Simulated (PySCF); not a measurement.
The multiplicity was assumed; other spin states weren't computed. def2 core potentials replace the inner electrons of Ru.

B3LYP has the VWN-RPA correlation part, as in Gaussian. Delta-SCF ions had no search for a lower state. Excitations are Tamm–Dancoff values on a coarser integration grid. The basis has no diffuse functions, so Rydberg states are missing or too high.

Cartesian coordinates (Å):
```xyz
28

C      0.7073     0.0240    -1.5127
C      1.5744    -1.1137    -1.3004
H      1.2820    -2.1669    -1.3711
C      2.8820    -0.6244    -0.9689
H      3.7663    -1.2409    -0.7704
C      2.8382     0.8080    -0.9742
H      3.6832     1.4790    -0.7816
C      1.5028     1.2135    -1.3094
H      1.1467     2.2463    -1.3888
Ru     1.4191     0.0536     0.6434
C      1.5214     1.3784     1.9371
O      1.6369     2.2412     2.7143
C      1.6195    -1.2388     1.9583
O      1.7983    -2.0751     2.7523
C     -0.7484    -0.0210    -1.4929
C     -1.5381    -1.2110    -1.2703
H     -1.1843    -2.2436    -1.3616
C     -2.8638    -0.8062    -0.8980
H     -3.7032    -1.4776    -0.6838
C     -2.9074     0.6263    -0.8887
H     -3.7860     1.2423    -0.6649
C     -1.6093     1.1162    -1.2547
H     -1.3189     2.1695    -1.3313
Ru    -1.4010    -0.0550     0.6817
C     -1.5653     1.2349     2.0041
O     -1.7223     2.0700     2.8040
C     -1.4679    -1.3823     1.9752
O     -1.5619    -2.2466     2.7536
```
Charge 0, spin multiplicity 1.

**Question.** Give the dipole moment, LUMO, brightest of the four lowest singlets (TDA), vertical ionisation energy (Delta-SCF), HOMO, S1 excitation (TDA), S1 oscillator strength and HOMO–LUMO gap at the level B3LYP-D3(BJ)/def2-SVP // PBE-D3(BJ)/def2-SVP (PySCF).

**Answer.** 
| Item | Result |
|---|---|
| dipole moment | 1.279 e·Å |
| LUMO | -1.54 eV |
| brightest of the four lowest singlets (TDA) | 3.84 eV |
| vertical ionisation energy (Delta-SCF) | 7.56 eV |
| HOMO | -6.14 eV |
| S1 excitation (TDA) | 3.25 eV |
| S1 oscillator strength | 0.002 |
| HOMO–LUMO gap | 4.60 eV |
